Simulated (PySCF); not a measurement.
Cost against size for one kind of job: PySCF 2.14.0, PBE0-D3(BJ)/def2-SVP geometry optimisation, gas phase, def2 core potentials past Kr; work: geometry optimisation from a GFN2-xTB start. Hardware: one thread, Arm Neoverse V1, on a shared host. Other jobs ran on the host; a repeat could differ by tens of per cent or more.

| species (SMILES) | atoms | electrons | basis functions | SCF cycles | gradient evaluations | wall time |
| --- | --- | --- | --- | --- | --- | --- |
| Cl[I-]Cl | 3 | 88 | 62 | 19 | 3 | 5.9 s |
| C#[C][Be][C]#C | 7 | 30 | 75 | 19 | 3 | 4.6 s |
| [F][Ni-2]([F])([F])[F] | 5 | 66 | 87 | 85 | 13 | ? |
| [H][Cu]<-[C-]#[N+]C | 8 | 52 | 93 | 33 | 5 | 15 s |
| [CH]#[W]([Cl])([Cl])[Cl] | 6 | 132 | 105 | 77 | 11 | 65 s |
| Cl[c-]1cccc1 | 10 | 52 | 108 | 31 | 5 | 19 s |
| C1=C[Se]C=C[Se]1 | 10 | 96 | 140 | 32 | 5 | 51 s |
| C=C[CH2][AlH][CH2][SiH3] | 17 | 62 | 147 | 217 | 31 | 4.7 min |
| C[C@H]1CC[C@H](C)CC1 | 24 | 64 | 192 | 24 | 4 | 81 s |
| C=CC[C@@H](C)C(C)C | 24 | 64 | 192 | 30 | 5 | 92 s |
| C[C@@H]1CCC[C@@H](C)C1 | 24 | 64 | 192 | 24 | 4 | 85 s |
| CC(C)(C)NCC(F)(F)F | 22 | 82 | 200 | 86 | 14 | ? |

Problem. Estimate the withheld figures.

Solution. `[F][Ni-2]([F])([F])[F]`: 33 s; `CC(C)(C)NCC(F)(F)F`: 5.8 min.

Problem. With all rows, how does the wall time grow with the number of basis functions N?

Solution. A straight line through log(time) against log(N) has slope 2.8 between N = 62 and 200, and the rows scatter about it by a factor of about 2.1 (standard error of the fit). This is a fit to these rows, whose iteration counts differ, not the method's formal scaling.

Problem. Which species took longest, and how many times the shortest run?

Solution. `CC(C)(C)NCC(F)(F)F`, at 5.8 min: about 76 times the shortest (4.6 s).
